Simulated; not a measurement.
Species: the astatine ion At24+. Configuration: [Kr] 4d10 4f14 5s1 (the NIST ground configuration).

Method: scalar-relativistic Kohn-Sham, LB94 model potential, spin-polarised, spherical densities, finite nucleus; open shells are filled with parallel spins first (spin-orbit coupling, left out, can overturn this in heavy ions); Fermi nuclear charge, rms radius 5.5391 fm; computed with a radial shooting solver on a logarithmic mesh with Libxc functionals.

Energy parts (Ry):
part                    energy
kinetic             51811.4528
electron-nucleus  -110644.7128
Hartree             14360.2602
(The LB94 potential has no energy functional, so no total or exchange-correlation energy is given.)

Orbitals (lengths in bohr, moments of r in powers of bohr; <r^-3> diverges for s and p1/2; r(max) is where P^2 peaks):
\begin{tabular}{lrrrrr}
orbital & occ. & eigenvalue (Ry) & <r^-3> & <r> & r(max) \\ \hline
1s up & 1 & -7115.659 & - & 0.01527 & 0.009295 \\
1s down & 1 & -7115.620 & - & 0.01527 & 0.009295 \\
2s up & 1 & -1330.001 & - & 0.06419 & 0.05426 \\
2s down & 1 & -1329.983 & - & 0.06419 & 0.05426 \\
2p up & 3 & -1139.178 & 34410 & 0.05869 & 0.04549 \\
2p down & 3 & -1139.164 & 34410 & 0.05869 & 0.04549 \\
3s up & 1 & -359.4573 & - & 0.1655 & 0.1531 \\
3s down & 1 & -359.4425 & - & 0.1655 & 0.1531 \\
3p up & 3 & -305.2607 & 8108 & 0.1679 & 0.1539 \\
3p down & 3 & -305.2481 & 8107 & 0.1679 & 0.1539 \\
3d up & 5 & -252.4593 & 963.2 & 0.1522 & 0.1253 \\
3d down & 5 & -252.4474 & 963.2 & 0.1522 & 0.1253 \\
4s up & 1 & -118.4443 & - & 0.3614 & 0.3423 \\
4s down & 1 & -118.4349 & - & 0.3615 & 0.3423 \\
4p down & 3 & -100.6256 & 2052 & 0.3855 & 0.3622 \\
4p up & 3 & -100.6229 & 2055 & 0.3852 & 0.3621 \\
4d down & 5 & -80.75707 & 220.6 & 0.4002 & 0.3661 \\
4d up & 5 & -80.74482 & 221.0 & 0.3999 & 0.3659 \\
4f down & 7 & -58.99951 & 48.44 & 0.3997 & 0.3215 \\
4f up & 7 & -58.98473 & 48.55 & 0.3992 & 0.3213 \\
5s down & 0 & -54.93384 & - & 0.7104 & 0.6967 \\
5s up & 1 & -54.86272 & - & 0.7111 & 0.6969 \\
\end{tabular}

The highest occupied level is 5s up at -746.45 eV. The configuration is held as typed, so some empty levels lie below it. The electron density at the nucleus is 3.808e+06 e/bohr^3 (large components only). Spin moment in Bohr magnetons: 1. For comparison, the ionisation energy in NIST's Atomic Spectra Database is 750 eV (theoretical). In exact Kohn-Sham theory the highest level is minus the ionisation energy, but local and semilocal functionals leave it too shallow, through self-interaction and a potential that decays too fast; potentials with the right tail come closer. The spin density at the nucleus is 4234 e/bohr^3 (1s 19, 2s 4, 3s 2, 4s 12, 5s 4196).

Time and hardware: the calculation behind this took 0.22 s of wall time on one thread (processor not recorded).
